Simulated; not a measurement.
The gradient vanishes at this geometry of H6NSi2 (charge -1).

```xyz
9

Si    -0.6474     1.0282    -0.6692
N     -1.9536    -0.0592    -0.0203
Si     1.3570    -0.1573    -0.0879
H     -0.4831     1.9376     0.5600
H     -1.7568    -0.5920     0.8184
H     -2.3072    -0.6983    -0.7189
H      2.6133     0.6834    -0.1379
H      1.4730    -0.8380     1.2675
H      1.7048    -1.3044    -1.0117
```
Charge -1, spin multiplicity 1.

Task: A frequency calculation with PBE0/def2-TZVPD, restricted as run follows. What does it show?

Result: Minimum. Harmonic wavenumbers (cm⁻¹): 121, 130, 236, 345, 381, 465, 525, 647, 691, 754, 882, 908, 931, 959, 1566, 1929, 2020, 2070, 2079, 3518, 3619. Another start of this set ends 0.96 eV lower at this level (bonds 6 H–Si, 2 N–Si; Cs).
